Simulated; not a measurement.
Input:
A basis named .json is the Basis Set Exchange file of that set.

Input:
```yaml
crystal:
  periodic: [false, false, false]
  atoms:
    - {symbol: Mo, position_ang: [-0.00000000, -0.00000000, -0.04000182]}
    - {symbol: H, position_ang: [0.00000000, 0.00000000, 1.68007633]}
basis:
  gaussian:
    orbitals: def2-QZVPPD.json
    fitting: {mean_field: def2-universal-jkfit, correlation: def2-QZVPPD-RIFIT.json}
total_charge: -1
magnetization: {spin_polarized: true, initial_magnetization: 4}
correlation: {method: mp2, electrons: outside_noble_gas}
```

**Question.** Which total energy does the run end on?

**Answer.** -68.23530 Eh (RI-MP2/def2-QZVPPD). The basis has 114 functions.

This state (charge -1, quintet) is run at the relaxed geometry of the species with charge 0 and multiplicity 6.

The determinant is spin-contaminated: <S^2> is 6.86 against 6.00 for a pure state.
